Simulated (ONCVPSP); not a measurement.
## Logarithmic derivatives: cerium, ONCV

| Property | Result |
| --- | --- |
| Element | cerium (Ce) |
| Generator | ONCVPSP 4.0.1 |
| Type | optimised norm-conserving Vanderbilt (ONCV) |
| Functional | LDA (Perdew-Wang 92) |
| Relativity | scalar-relativistic |
| Frozen core | [Kr] |
| Valence charge | 22 |
| Reference configuration | 4d10 4f1 5s2 5p6 5d1 6s1.75 6p0.25 |
| Partial waves | 5s+6s: rc 2.70 bohr, ncon 5, nbas 8, qcut 4.7 1/bohr, 3 projectors, debl 1.3 Ha; 5p+6p: rc 2.70 bohr, ncon 3, nbas 8, qcut 4.4 1/bohr, 2 projectors; 4d+5d: rc 1.25 bohr, ncon 3, nbas 8, qcut 10.6 1/bohr, 2 projectors; 4f: rc 1.25 bohr, ncon 5, nbas 10, qcut 13.9 1/bohr, local |
| Local potential | the f channel |
| Core correction | none |

The phase is arctan(r·R′/R) of the radial function R(r), unwrapped; energies in Ha, scanned from -6 to 5 Ha. A pole is an energy at which the radial function vanishes at the test radius. The pseudo phase is shifted by a multiple of π to meet the all-electron one at the reference energy, and phase errors are pseudo minus all-electron; the curves can meet again beyond the range given. Levels narrower than the energy grid can be missing from the lists of poles.

```json
{"channel": "s", "radius (bohr)": "2.74", "reference energy (Ha)": "-0.15", "poles, all-electron": "-1.42, 2.01", "poles, pseudo": "-1.42, 2.01", "unbroken range about the reference energy with phases within 0.05 rad": "the whole range", "phase error 1 Ha above the reference energy (rad)": "+0.000"}
{"channel": "p", "radius (bohr)": "2.74", "reference energy (Ha)": "-0.06", "poles, all-electron": "-0.67, 2.72", "poles, pseudo": "-0.67, 2.55", "unbroken range about the reference energy with phases within 0.05 rad": "below 3.1", "phase error 1 Ha above the reference energy (rad)": "-0.008"}
{"channel": "d", "radius (bohr)": "1.27", "reference energy (Ha)": "-0.13", "poles, all-electron": "-3.40", "poles, pseudo": "-3.40", "unbroken range about the reference energy with phases within 0.05 rad": "the whole range", "phase error 1 Ha above the reference energy (rad)": "+0.001"}
{"channel": "f", "radius (bohr)": "1.27", "reference energy (Ha)": "-0.22", "poles, all-electron": "1.02", "poles, pseudo": "1.13", "unbroken range about the reference energy with phases within 0.05 rad": "below 2.0", "phase error 1 Ha above the reference energy (rad)": "+0.015"}
```

Note: ghosts flagged at negative energy: s at -379.7 eV, p at -191.4 eV; GHOST(+) flagged for s at 197.0 eV. A true bound ghost makes a file unfit for plane-wave use.

Phases in the s channel:

```json
{"E (Ha)": "-5.96", "all-electron": "1.444", "pseudo": "1.444"}
{"E (Ha)": "-5.40", "all-electron": "1.436", "pseudo": "1.436"}
{"E (Ha)": "-4.84", "all-electron": "1.426", "pseudo": "1.426"}
{"E (Ha)": "-4.28", "all-electron": "1.413", "pseudo": "1.413"}
{"E (Ha)": "-3.72", "all-electron": "1.395", "pseudo": "1.395"}
{"E (Ha)": "-3.16", "all-electron": "1.370", "pseudo": "1.370"}
{"E (Ha)": "-2.60", "all-electron": "1.329", "pseudo": "1.329"}
{"E (Ha)": "-2.04", "all-electron": "1.221", "pseudo": "1.221"}
{"E (Ha)": "-1.48", "all-electron": "-1.453", "pseudo": "-1.453"}
{"E (Ha)": "-0.92", "all-electron": "-1.851", "pseudo": "-1.851"}
{"E (Ha)": "-0.36", "all-electron": "-2.178", "pseudo": "-2.178"}
{"E (Ha)": "0.20", "all-electron": "-3.622", "pseudo": "-3.622"}
{"E (Ha)": "0.76", "all-electron": "-4.424", "pseudo": "-4.424"}
{"E (Ha)": "1.32", "all-electron": "-4.608", "pseudo": "-4.608"}
{"E (Ha)": "1.88", "all-electron": "-4.696", "pseudo": "-4.696"}
{"E (Ha)": "2.44", "all-electron": "-4.764", "pseudo": "-4.764"}
{"E (Ha)": "3.00", "all-electron": "-4.844", "pseudo": "-4.845"}
{"E (Ha)": "3.56", "all-electron": "-5.017", "pseudo": "-5.019"}
{"E (Ha)": "4.12", "all-electron": "-6.198", "pseudo": "-6.241"}
{"E (Ha)": "4.68", "all-electron": "-7.529", "pseudo": "-7.540"}
```

The ONCVPSP run behind this took 7.5 s (wall time) on one thread (processor not recorded).
